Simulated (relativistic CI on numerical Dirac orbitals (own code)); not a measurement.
Radial parameters of Am XLIII

Calculated at this level of theory: Dirac-Coulomb-Breit CI, orbitals from a KLI potential per configuration, model QED (radiative potential, 1s self-energy scaled to tabulated hydrogen-like ionisation energies), unscaled Slater integrals (own radial code, finite nucleus).

Slater integrals F^k, G^k are unscaled and averaged over j, outside the closed core [Ar] 3d10 4p6 4d10; ζ comes from projecting the Hamiltonian with its Breit term on Σ l·s of the shell.

- 4s2.4f7: F^2(4f,4f) = 354740, F^4(4f,4f) = 232030, F^6(4f,4f) = 169940, ζ(4f) = 37174 cm⁻¹; <r>(4f) = 0.298, <r^2>(4f) = 0.1012 (bohr units).
- 4s2.4f6.5s: F^2(4f,4f) = 357210, F^4(4f,4f) = 233740, F^6(4f,4f) = 171230, ζ(4f) = 37766, G^3(4f,5s) = 47417 cm⁻¹; <r>(4f) = 0.2962, <r^2>(4f) = 0.1, <r>(5s) = 0.5319, <r^2>(5s) = 0.3159 (bohr units).
- 4s2.4f5.5s2: F^2(4f,4f) = 359830, F^4(4f,4f) = 235560, F^6(4f,4f) = 172600, ζ(4f) = 38363 cm⁻¹; <r>(4f) = 0.2944, <r^2>(4f) = 0.09874 (bohr units).

Averages of the first 6 configurations, taken without configuration mixing, which lowers the lowest level and can move excited configurations by several eV; other configurations of the list can lie among them:

| Configuration | Parity | States | Average energy above the lowest level (eV) |
| --- | --- | --- | --- |
| 4s2.4f7 | odd | 3432 | 62.0 |
| 4s2.4f6.5s | even | 6006 | 409.7 |
| 4s2.4f5.5s2 | odd | 2002 | 772.8 |
| 4s.4f8 | even | 6006 | 1236.6 |
| 4f9 | odd | 2002 | 2414.9 |
| 4f7.5s2 | odd | 3432 | 3128.0 |

Run time: the calculation behind this took 1.1 s of wall time on one thread (processor not recorded).
